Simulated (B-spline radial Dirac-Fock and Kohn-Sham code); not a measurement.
# Lr: non-radiative channels of the N3 vacancy

System: the Lr atom, 1s2 2s2 2p6 3s2 3p6 3d10 4s2 4p6 4d10 4f14 5s2 5p6 5d10 5f14 6s2 6p6 7s2 7p1.

These are calculated numbers from a radial finite-basis atomic code; the model is one-electron (LDA, Dirac) transition rates at Dirac-Fock energies. Kinetic energies are configuration averages from the vacuum level; the two-hole energies are estimated from single-hole states.

```
transition  kinetic energy (eV)  width (meV)  share (%)
   N3-N5O3                66.98         1420       14.3
   N3-N4O4                124.0          219        2.2
   N3-N4O5                141.2          315        3.2
   N3-N5O4                201.2         1330       13.4
   N3-N5O5                219.5         1570       15.8
   N3-N6O1                293.8          133        1.3
   N3-N5P1                312.0          257        2.6
   N3-N7O1                315.3          311        3.1
   N3-N5P2                343.1          238        2.4
   N3-N5P3                364.0          185        1.9
   N3-N5O6                372.4          234        2.4
   N3-N5O7                375.3          282        2.8
   N3-N7O2                406.3          209        2.1
   N3-N6O3                503.7          558        5.6
   N3-N7O3                525.3          674        6.8
   N3-O3O5               1026.9          133        1.3
```

Coster-Kronig rates are the weakest part of this model and often come out 1.5 to 2.5 times too large. The listed channels hold 81 % of the non-radiative rate. Summed by principal shells, of 9.95 eV in all: NNO 79.9 %, NNP 10.4 %, NOO 7.4 %, NOP 1.0 %, NNN 0.6 %, NNQ 0.6 %.
